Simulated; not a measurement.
Consider the ligand exchange at the Si–S bond: `C[SiH](O)S[SiH3]` + H–F → `C[SiH](O)F` + `[SiH3]S`.

Isolated molecules relaxed with PBE0-D4/def2-TZVP; ΔE leaves out vibrations. CBS: MP2 limit from def2 TZ/QZ plus the TZ coupled-cluster correction, frozen cores. This one scheme is used for every species. DFT in def2-TZVPP. B3LYP here is the variant with VWN-RPA as its local correlation; programs differ in this. One conformer a species, not always the lowest.

`C[SiH](O)S[SiH3]`:

Z-matrix (Å, degrees):
```
C
Si 1 1.857
H 1 1.093 2 111.3
H 1 1.093 2 110.5 3 120.1
H 1 1.093 2 110.1 3 -120.3
O 2 1.647 1 113.5 3 62.9
S 2 2.143 1 106.2 3 -59.3
H 2 1.481 1 112.2 3 -179.7
H 6 0.959 2 117.3 1 -67.2
Si 7 2.138 2 97.8 1 176.1
H 10 1.485 7 110.4 2 40.6
H 10 1.483 7 106.7 2 160.2
H 10 1.484 7 111.4 2 -80.9
```

H–F:

Cartesian coordinates in Å:
```
F -0.102 -0.304 -0.330
H 0.102 0.304 0.330
```

`C[SiH](O)F`:

```xyz
9

C    -0.069    0.274    1.120
Si    0.241   -0.497   -0.533
O    -0.761    0.056   -1.699
F     1.759   -0.174   -0.928
H     0.620   -0.129    1.867
H    -1.090    0.073    1.454
H     0.072    1.358    1.087
H     0.080   -1.965   -0.544
H    -0.852    1.002   -1.824
```

`[SiH3]S`:

```xyz
6

Si   -0.325   -0.004   -0.416
S     1.439    0.468    0.694
H    -0.497   -1.471   -0.572
H    -0.119    0.625   -1.742
H    -1.542    0.555    0.227
H     1.044   -0.172    1.808
```

Question: Is it downhill or uphill in electronic energy at CCSD(T)/CBS, and by how much? (An estimate is asked.)

Answer: Computed: Downhill: ΔE = -18.4 kcal/mol.

Question: What do these levels give: PBE-D4, B3LYP-D4, r2SCAN0-D4, BHLYP-D4, r2SCAN0, HF/def2-QZVPP? (Best estimate.)

Answer: the program gave: PBE-D4 -15.9, B3LYP-D4 -19.6, r2SCAN0-D4 -19.0, BHLYP-D4 -20.6, r2SCAN0 -19.8, HF/def2-QZVPP -27.0 kcal/mol.

Largest T1 diagnostic among the species: 0.011.

At CCSD(T), def2-SVP lies −1.4 kcal/mol from the extrapolated value and def2-TZVPP −1.0 kcal/mol. Leaving LDA and LC-ωPBE aside and taking each functional with its dispersion term where it has one, the values, not all of them listed here, spread over 7.4 kcal/mol, from CAM-B3LYP-D4 to revPBE-D4. LDA lies +1.0 kcal/mol from PBE without D4. In def2-TZVPP, CCSD(T) changes the Hartree–Fock value by +7.1 kcal/mol (the triples alone add +1.4 kcal/mol) and MP2 changes it by +8.9 kcal/mol.

Wall times of runs on species here (2 to 13 atoms): CCSD(T)/def2-QZVPP single point, 0.75 s on 2 threads; CCSD(T)/def2-SVP single point (4 runs), 0.15 to 3.2 s each on 2 to 4 threads; BHLYP-D4/def2-TZVPP single point (4 runs), 0.2 to 2.7 s each on 2 to 4 threads; B3LYP-D4/def2-TZVPP single point (4 runs), 0.25 to 3.9 s each on 2 to 4 threads; PBE0-D4/def2-TZVP relaxation (4 runs), 0.76 to 32 s each on 2 to 4 threads; PBE0-D4/def2-TZVP vibrational analysis (4 runs), 1.2 s to 2.1 min each on 2 to 4 threads. The processor was Intel Xeon 6975P-C (where recorded). Some hosts were shared, so the times are rough. The program was a development build.
